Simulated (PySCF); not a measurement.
Isomers of C6H15OPSi, mass 162.063 u with the commonest isotopes. The calculation used PBE0/pcSseg-1 in PySCF (dipole) on a GFN2-xTB geometry, gas phase. One conformer each, none proved a minimum here; rigid rotors.

Question: Order these by rotational constant A, smallest first.
A. `[CH3:1][O:2][CH:3]1[CH2:4][CH2:5][P:6]([SiH3:7])[CH2:8][CH2:9]1` with C1–O2–C3–C4 -78°, O2–C3–C4–C5 -59°, C3–C4–C5–P6 -67°, C4–C5–P6–Si7 162°, C5–P6–C8–C9 -61°
B. `[CH3:1][CH2:2][P:3]1(=[O:4])[CH2:5][CH2:6][SiH2:7][CH2:8][CH2:9]1` with C1–C2–P3–O4 180°, C2–P3–C5–C6 -176°, P3–C5–C6–Si7 -63°, C5–C6–Si7–C8 52°, C6–Si7–C8–C9 -52°
C. `[CH3:1][C:2](=[O:3])[CH2:4][P:5]([CH3:6])[SiH:7]([CH3:8])[CH3:9]` with C1–C2–C4–P5 -75°, C2–C4–P5–C6 -166°, C4–P5–Si7–C8 89°
D. `[CH3:1][SiH:2]([CH3:3])[P:4]1[CH2:5][CH2:6][O:7][CH2:8][CH2:9]1` with C1–Si2–P4–C5 -169°, Si2–P4–C5–C6 157°, P4–C5–C6–O7 -66°, C5–C6–O7–C8 66°, C6–O7–C8–C9 -66°
E. `[CH2:1]=[CH:2][P@@:3](=[CH2:4])([CH2:5][SiH3:6])[CH2:7][O:8][CH3:9]` with C1–C2–P3–C4 -27°, C2–P3–C5–Si6 59°, C2–P3–C7–O8 -55°, P3–C7–O8–C9 -173°
F. `[CH3:1][C@@H:2]1[CH2:3][CH2:4][P@H:5](=[O:6])[CH2:7][C@@H:8]1[SiH3:9]` with C1–C2–C3–C4 -63°, C2–C3–C4–P5 -57°, C3–C4–P5–O6 173°, C4–P5–C7–C8 -46°
G. `[CH3:1][CH2:2][Si@H:3]1[CH2:4][CH2:5][P@H:6](=[O:7])[CH2:8][CH2:9]1` with C1–C2–Si3–C4 178°, C2–Si3–C4–C5 172°, Si3–C4–C5–P6 -58°, C4–C5–P6–O7 -171°, C5–P6–C8–C9 -61°

Answer: C (1239 MHz), E (1459 MHz), F (1781 MHz), B (1891 MHz), A (2082 MHz), D (2258 MHz), G (2700 MHz).

Question: Order these by out-of-plane moment Σ m c² = (Ia + Ib − Ic)/2, smallest first.
A. `[CH3:1][C:2](=[O:3])[CH2:4][P:5]([CH3:6])[SiH:7]([CH3:8])[CH3:9]` with C1–C2–C4–P5 -75°, C2–C4–P5–C6 -166°, C4–P5–Si7–C8 89°
B. `[CH2:1]=[CH:2][P@@:3](=[CH2:4])([CH2:5][SiH3:6])[CH2:7][O:8][CH3:9]` with C1–C2–P3–C4 -27°, C2–P3–C5–Si6 59°, C2–P3–C7–O8 -55°, P3–C7–O8–C9 -173°
C. `[CH3:1][O:2][CH:3]1[CH2:4][CH2:5][P:6]([SiH3:7])[CH2:8][CH2:9]1` with C1–O2–C3–C4 -78°, O2–C3–C4–C5 -59°, C3–C4–C5–P6 -67°, C4–C5–P6–Si7 162°, C5–P6–C8–C9 -61°
D. `[CH3:1][CH2:2][Si@H:3]1[CH2:4][CH2:5][P@H:6](=[O:7])[CH2:8][CH2:9]1` with C1–C2–Si3–C4 178°, C2–Si3–C4–C5 172°, Si3–C4–C5–P6 -58°, C4–C5–P6–O7 -171°, C5–P6–C8–C9 -61°
E. `[CH3:1][SiH:2]([CH3:3])[P:4]1[CH2:5][CH2:6][O:7][CH2:8][CH2:9]1` with C1–Si2–P4–C5 -169°, Si2–P4–C5–C6 157°, P4–C5–C6–O7 -66°, C5–C6–O7–C8 66°, C6–O7–C8–C9 -66°
F. `[CH3:1][CH2:2][P:3]1(=[O:4])[CH2:5][CH2:6][SiH2:7][CH2:8][CH2:9]1` with C1–C2–P3–O4 180°, C2–P3–C5–C6 -176°, P3–C5–C6–Si7 -63°, C5–C6–Si7–C8 52°, C6–Si7–C8–C9 -52°
G. `[CH3:1][C@@H:2]1[CH2:3][CH2:4][P@H:5](=[O:6])[CH2:7][C@@H:8]1[SiH3:9]` with C1–C2–C3–C4 -63°, C2–C3–C4–P5 -57°, C3–C4–P5–O6 173°, C4–P5–C7–C8 -46°

Answer: D (29.47 u·Å²), E (39.91 u·Å²), G (59.75 u·Å²), C (107.51 u·Å²), A (123.03 u·Å²), F (123.71 u·Å²), B (131.81 u·Å²).

Question: Order these by dipole moment, smallest first.
A. `[CH3:1][O:2][CH:3]1[CH2:4][CH2:5][P:6]([SiH3:7])[CH2:8][CH2:9]1` with C1–O2–C3–C4 -78°, O2–C3–C4–C5 -59°, C3–C4–C5–P6 -67°, C4–C5–P6–Si7 162°, C5–P6–C8–C9 -61°
B. `[CH3:1][CH2:2][Si@H:3]1[CH2:4][CH2:5][P@H:6](=[O:7])[CH2:8][CH2:9]1` with C1–C2–Si3–C4 178°, C2–Si3–C4–C5 172°, Si3–C4–C5–P6 -58°, C4–C5–P6–O7 -171°, C5–P6–C8–C9 -61°
C. `[CH3:1][C:2](=[O:3])[CH2:4][P:5]([CH3:6])[SiH:7]([CH3:8])[CH3:9]` with C1–C2–C4–P5 -75°, C2–C4–P5–C6 -166°, C4–P5–Si7–C8 89°
D. `[CH3:1][SiH:2]([CH3:3])[P:4]1[CH2:5][CH2:6][O:7][CH2:8][CH2:9]1` with C1–Si2–P4–C5 -169°, Si2–P4–C5–C6 157°, P4–C5–C6–O7 -66°, C5–C6–O7–C8 66°, C6–O7–C8–C9 -66°
E. `[CH3:1][C@@H:2]1[CH2:3][CH2:4][P@H:5](=[O:6])[CH2:7][C@@H:8]1[SiH3:9]` with C1–C2–C3–C4 -63°, C2–C3–C4–P5 -57°, C3–C4–P5–O6 173°, C4–P5–C7–C8 -46°
F. `[CH2:1]=[CH:2][P@@:3](=[CH2:4])([CH2:5][SiH3:6])[CH2:7][O:8][CH3:9]` with C1–C2–P3–C4 -27°, C2–P3–C5–Si6 59°, C2–P3–C7–O8 -55°, P3–C7–O8–C9 -173°
G. `[CH3:1][CH2:2][P:3]1(=[O:4])[CH2:5][CH2:6][SiH2:7][CH2:8][CH2:9]1` with C1–C2–P3–O4 180°, C2–P3–C5–C6 -176°, P3–C5–C6–Si7 -63°, C5–C6–Si7–C8 52°, C6–Si7–C8–C9 -52°

Answer: D (1.16 D), C (1.91 D), A (2.24 D), F (3.50 D), G (3.62 D), E (4.36 D), B (4.73 D).

```json
{"SMILES": "COC1CCP([SiH3])CC1", "point group": "C1", "Ia (u·Å²)": "242.72", "Ib (u·Å²)": "752.84", "Ic (u·Å²)": "780.53", "κ": "-0.97", "μa (D)": "2.16", "μb (D)": "0.55", "μc (D)": "0.26"}
{"SMILES": "C=C[P@@](=C)(C[SiH3])COC", "point group": "C1", "Ia (u·Å²)": "346.37", "Ib (u·Å²)": "591.30", "Ic (u·Å²)": "674.05", "κ": "-0.70", "μa (D)": "2.72", "μb (D)": "2.10", "μc (D)": "0.65"}
{"SMILES": "CCP1(=O)CC[SiH2]CC1", "point group": "Cs", "Ia (u·Å²)": "267.32", "Ib (u·Å²)": "613.90", "Ic (u·Å²)": "633.81", "κ": "-0.95", "μa (D)": "0.90", "μb (D)": "0.09", "μc (D)": "3.51"}
{"SMILES": "C[C@@H]1CC[P@H](=O)C[C@@H]1[SiH3]", "point group": "C1", "Ia (u·Å²)": "283.68", "Ib (u·Å²)": "617.07", "Ic (u·Å²)": "781.25", "κ": "-0.70", "μa (D)": "3.18", "μb (D)": "2.53", "μc (D)": "1.59"}
{"SMILES": "CC(=O)CP(C)[SiH](C)C", "point group": "C1", "Ia (u·Å²)": "407.82", "Ib (u·Å²)": "508.80", "Ic (u·Å²)": "670.57", "κ": "-0.01", "μa (D)": "0.03", "μb (D)": "1.90", "μc (D)": "0.10"}
{"SMILES": "CC[Si@H]1CC[P@H](=O)CC1", "point group": "C1", "Ia (u·Å²)": "187.14", "Ib (u·Å²)": "802.80", "Ic (u·Å²)": "931.00", "κ": "-0.92", "μa (D)": "4.67", "μb (D)": "0.50", "μc (D)": "0.54"}
{"SMILES": "C[SiH](C)P1CCOCC1", "point group": "Cs", "Ia (u·Å²)": "223.80", "Ib (u·Å²)": "736.39", "Ic (u·Å²)": "880.37", "κ": "-0.87", "μa (D)": "1.16", "μb (D)": "0.00", "μc (D)": "0.05"}
```

Time and hardware: 7 timed runs behind this (PBE0/pcSseg-1 NMR shielding; inputs of 24 atoms) needed 52 s to 3.6 min of wall time each (median 73 s), on one thread of various Arm Neoverse and Intel Xeon processors (where recorded). Some hosts were shared with other jobs.
